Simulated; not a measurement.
Sb2+, configuration [Kr] 4d10 5s2 5p1.

All-electron calculation, non-relativistic Kohn-Sham, AM05, spin-unpolarised, spherical densities, point nucleus; relativity is left out, which matters for an element this heavy. Program: a radial shooting solver on a logarithmic mesh with Libxc functionals.

Energy parts (eV):
total: -171694.335
kinetic: 171606.637
electron-nucleus: -407270.411
Hartree: 68330.432
exchange-correlation: -4360.993

Orbitals (lengths in bohr, moments of r in powers of bohr; r(90%) holds 90 % of the orbital's charge):
orbital  occ.  eigenvalue (eV)  r(90%)     <r^2>
1s          2        -29159.38  0.0531  0.001191
2s          2        -4350.015   0.198   0.01947
2p          6        -4078.186   0.178   0.01464
3s          2        -864.7167   0.505    0.1354
3p          6        -751.7839   0.502    0.1300
3d         10        -541.7853   0.480    0.1107
4s          2        -155.7612    1.19    0.7624
4p          6        -117.5130    1.27    0.8540
4d         10         -53.4443    1.56     1.218
5s          2         -28.2165    3.12     5.239
5p          1         -20.0306    3.66     7.107

The highest occupied level is 5p at -20.031 eV. The density falls to 0.001 e/bohr^3 at r = 3.92 bohr. The electron density at the nucleus is 9.328e+04 e/bohr^3.

Cost: the run behind this needed 0.1 s of wall time on one thread (processor not recorded).
